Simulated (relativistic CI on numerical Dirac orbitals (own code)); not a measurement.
## Calculated levels, Es⁷⁹⁺

Computed by Dirac-Coulomb-Breit CI, KLI orbitals optimised for each configuration, QED by a radiative potential, unscaled Slater integrals (own radial code, finite nucleus).

Configurations in the expansion (outside the closed core [Ne]): 3s²3p⁶3d², 3s²3p⁵3d³, 3s3p⁶3d³, 3s²3p⁶3d4s, 3s²3p⁶3d4p, 3s²3p⁶3d4d, 3s²3p⁵3d²4s, 3s²3p⁶3d4f, 3s²3p⁵3d²4p, 3s²3p⁶4s², 3s²3p⁵3d²4d, 3s²3p⁶4s4p, 3s3p⁶3d²4s, 3s²3p⁶3d5s, 3s²3p⁶3d5p, 3s3p⁶3d²4p, 3s²3p⁶4p4d, 3s²3p⁶3d5d, 3s²3p⁶3d5f, 3s²3p⁶3d5g, 3s3p⁶3d4s4p, 3p⁶3d⁴, 3p⁵3d⁵, 3p⁵3d⁴4s, 3p⁶3d³4s, 3p⁵3d³4s², 3s²3p⁶4s4d, 3s²3p⁵4s²4d, 3s²3p⁶4p², 3s²3p⁵4s4p², 3s3p⁶3d4s², 3s3p⁶4s²4p, 3s3p⁶4s²4d. Double excitations out of closed p, d and f shells are left out; levels of such configurations are missing from the list, as are those of other unlisted configurations, and high levels can miss mixing partners. These lack a partner that the ground configuration has and come out too high: 3s²3p⁵3d²4p, 3s²3p⁵3d²4d.

The lowest level is 3s²3p⁶3d² ³F2, with 70 % of that term; Hund's rules for 3s²3p⁶3d² give ³F with J = 2, in agreement.

```tsv
No.	Configuration	Term	J	E (eV)	%	Next component (%)	Lifetime (s)
1	3s²3p⁶3d²	³F	2	0.00	70	26 ¹D	
2	3s²3p⁶3d²	³P	0	37.23	64	36 ¹S	2.12e-02
3	3s²3p⁶3d²	³F	3	288.37	100		4.57e-09
4	3s²3p⁶3d²	³P	2	303.72	50	26 ¹D	9.97e-09
5	3s²3p⁶3d²	¹G	4	308.23	77	23 ³F	1.03e-05
6	3s²3p⁶3d²	³P	1	312.47	100		7.29e-09
7	3p⁵3d³(2D)	³D°	2	404.99	28	16 ⁵F°	3.71e-11
8	3p⁵3d³(2D)	³P°	1	415.80	24	23 ³D°	2.11e-11
9	3p⁵3d³(2D)	³F°	3	419.07	26	19 ³G°	7.82e-11
10	3p⁵3d³(2D)	³P°	0	419.26	52	40 ⁵D°	2.07e-07
11	3s²3p⁶3d²	³F	4	588.12	77	23 ¹G	3.56e-09
12	3s²3p⁶3d²	¹D	2	602.13	48	46 ³P	3.47e-09
13	3s²3p⁶3d²	¹S	0	638.07	64	36 ³P	2.91e-09
14	3p⁵3d³(4F)	⁵F°	3	678.78	38	23 ³D°	4.84e-11
15	3p⁵3d³(4F)	⁵G°	4	686.62	33	23 ³F°	9.77e-11
16	3p⁵3d³(2P)	³P°	2	689.56	22	22 ⁵S°	5.50e-11
17	3p⁵3d³(2G)	³H°	6	695.69	41	27 ³I°	2.98e-02
18	3p⁵3d³(4F)	⁵D°	2	695.73	39	24 ³F°	1.58e-11
19	3p⁵3d³(4F)	⁵D°	1	696.96	39	34 ³D°	2.13e-11
20	3p⁵3d³(2F)	³G°	5	697.32	34	33 ³H°	4.31e-11
21	3p⁵3d³(4F)	³G°	3	700.08	42	18 ³F°	4.53e-11
22	3p⁵3d³(2G)	³F°	4	700.46	26	25 ³H°	4.01e-11
23	3p⁵3d³(4F)	⁵D°	0	700.50	41	39 ³P°	4.18e-11
24	3p⁵3d³(4F)	³G°	4	709.39	37	24 ³F°	1.17e-10
25	3p⁵3d³(4P)	³D°	2	713.03	34	24 ⁵D°	4.03e-11
26	3p⁵3d³(2P)	³S°	1	714.77	32	25 ³P°	1.44e-11
27	3p⁵3d³(2G)	³G°	3	715.84	27	25 ³F°	2.38e-11
28	3p⁵3d³(2G)	¹H°	5	720.08	33	31 ³G°	1.03e-10
29	3p⁵3d³(2D)	³F°	4	741.65	47	19 ⁵D°	9.65e-11
30	3p⁵3d³(2D)	³P°	2	747.91	27	23 ³D°	1.64e-12
31	3p⁵3d³(2H)	³G°	3	758.93	48	28 ¹F°	2.46e-13
32	3p⁵3d³(4P)	³D°	1	759.17	46	16 ¹P°	2.25e-13
33	3p⁵3d³(4F)	³F°	2	762.54	47	23 ¹D°	2.36e-13
34	3p⁵3d³(2D)	³D°	3	764.69	40	18 ¹F°	1.17e-12
35	3p⁵3d³(2F)	³D°	1	801.50	35	32 ¹P°	1.92e-13
36	3p⁵3d³(4F)	⁵F°	4	969.15	34	23 ⁵D°	1.31e-10
37	3p⁵3d³(4F)	⁵G°	5	974.84	50	19 ⁵F°	2.92e-11
38	3p⁵3d³(4F)	⁵G°	6	979.53	47	22 ³I°	4.57e-09
39	3p⁵3d³(2D)	³D°	2	980.25	31	29 ³F°	5.88e-11
40	3p⁵3d³(2H)	³I°	7	988.14	100		1.26e-08
41	3p⁵3d³(4F)	³G°	5	991.75	36	30 ³H°	4.25e-11
42	3p⁵3d³(2H)	³G°	3	992.50	24	22 ¹F°	4.27e-12
43	3p⁵3d³(2D)	³F°	4	993.13	29	27 ⁵D°	1.25e-11
44	3p⁵3d³(2D)	³P°	1	994.14	60	20 ⁵D°	2.30e-11
45	3p⁵3d³(2P)	³D°	2	995.01	32	15 ⁵P°	3.23e-12
46	3p⁵3d³(2D)	³D°	3	1002.50	40	26 ⁵D°	1.27e-11
47	3p⁵3d³(4F)	³F°	4	1006.93	44	17 ³G°	1.47e-12
48	3p⁵3d³(2H)	³H°	6	1007.27	70	23 ¹I°	1.21e-08
49	3p⁵3d³(2F)	³G°	5	1010.13	67	18 ¹H°	2.08e-12
50	3p⁵3d³(2F)	³F°	3	1010.67	45	30 ³D°	2.56e-12
51	3p⁵3d³(2F)	¹G°	4	1011.44	36	26 ³G°	1.65e-12
52	3p⁵3d³(4P)	³D°	1	1012.08	54	16 ¹P°	3.55e-11
53	3p⁵3d³(2D)	³P°	0	1021.02	75	25 ⁵D°	7.39e-10
54	3p⁵3d³(2F)	³F°	2	1023.56	41	38 ¹D°	1.02e-11
55	3p⁵3d³(4F)	³G°	3	1028.77	24	19 ³F°	6.81e-13
56	3p⁵3d³(2F)	³F°	4	1035.68	44	39 ³G°	1.17e-12
57	3p⁵3d³(2D)	¹D°	2	1043.11	26	22 ³P°	4.32e-13
58	3p⁵3d³(2H)	¹H°	5	1043.27	45	39 ³G°	5.80e-13
59	3p⁵3d³(2D)	³D°	1	1053.37	41	32 ³P°	4.00e-12
60	3p⁵3d³(4P)	³D°	2	1054.65	54	13 ³P°	2.28e-13
61	3p⁵3d³(2D)	³F°	3	1056.47	37	31 ¹F°	7.82e-13
62	3p⁵3d³(2G)	³F°	3	1061.75	33	24 ³G°	2.14e-13
63	3p⁵3d³(4P)	³S°	1	1064.91	23	21 ³D°	2.01e-13
64	3p⁵3d³(2D)	³D°	2	1065.56	44	26 ¹D°	8.89e-13
65	3p⁵3d³(2H)	¹G°	4	1068.09	49	21 ³G°	1.79e-13
66	3p⁵3d³(2D)	³D°	2	1072.00	48	19 ¹D°	2.18e-13
67	3p⁵3d³(2D)	¹F°	3	1078.99	45	22 ³D°	1.95e-13
68	3p⁵3d³(2D)	³P°	0	1079.44	87	7 ¹S°	2.05e-13
69	3p⁵3d³(2F)	³D°	1	1079.54	42	37 ³P°	1.94e-13
70	3p⁵3d³(2G)	³H°	6	1271.24	46	43 ⁵G°	2.46e-09
```

Energies count from the lowest computed level; ° marks odd parity; lifetimes are radiative, by E1, M1, E2, M2, E3 decay to levels of this space only. Percentages are summed over parent terms; the parents shown are those of the largest component, closed shells are left out there.

The mean weight of the leading LS term, summed over parents, in these 70 levels is 46 %, and that of the leading jj configuration (from the same eigenvectors) 99 %, so jj coupling describes them better and the LS labels are nominal.

At this charge energies of transitions that change n are usually good to better than 1 %, and those within a shell (Δn = 0) to a few per cent.

LS names give the leading component of a level, which can be under half, so a name can repeat, a term be missing and a line seem to break the LS rules.

The run behind this needed 4.9 s on one thread of Intel Xeon Platinum 8259CL (Skylake/Cascade Lake). The host was shared, so the time is rough.
